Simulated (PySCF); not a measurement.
Members of one family of related compounds. Method: TDDFT CAM-B3LYP/def2-SVPD, vertical, gas phase, core orbitals frozen in the response (PySCF 2.14.0, density-fitted response routines). Geometries: PBE0-D3(BJ)/def2-SVP; one conformer of each isolated species. Triplets are in the Tamm–Dancoff approximation. Relativistic effects are left out although some hold elements past zinc.

Question: Rank by computed HOMO energy, lowest first.
A. `F[B](F)[GeH]1[CH2]C[CH2]1`
B. `O=[C](O)[GeH]1[CH2]C[CH2]1`
C. `C=[CH][GeH]1[CH2]C[CH2]1`
D. `c1cs[c]([GeH]2[CH2]C[CH2]2)c1`

Answer: A (-9.13 eV), B (-8.99 eV), C (-8.63 eV), D (-7.99 eV).

| SMILES | HOMO (eV) | gap (eV) | first f ≥ 0.01 (nm) | S1 (eV) | α (au) | LUMO (eV) | S1 mainly |
| --- | --- | --- | --- | --- | --- | --- | --- |
| F[B](F)[GeH]1[CH2]C[CH2]1 | -9.13 | 8.96 | 218 | 5.70 | 78.6 | -0.17 | H→L (94%) |
| O=[C](O)[GeH]1[CH2]C[CH2]1 | -8.99 | 9.27 | 191 | 5.08 | 83.6 | 0.29 | H→L (72%) |
| C=[CH][GeH]1[CH2]C[CH2]1 | -8.63 | 9.20 | 189 | 6.19 | 90.7 | 0.57 | H-1→L (76%) |
| c1cs[c]([GeH]2[CH2]C[CH2]2)c1 | -7.99 | 8.24 | 228 | 5.43 | 127.2 | 0.25 | H→L (92%) |

H and L stand for HOMO and LUMO.

Cost: 4 timed runs behind this (TDDFT CAM-B3LYP/def2-SVPD; inputs of 14 to 19 atoms) took 2.7 to 21 min of wall time each, on one thread of various Arm Neoverse and Intel Xeon processors. The hosts were shared with other jobs, which can slow a run.
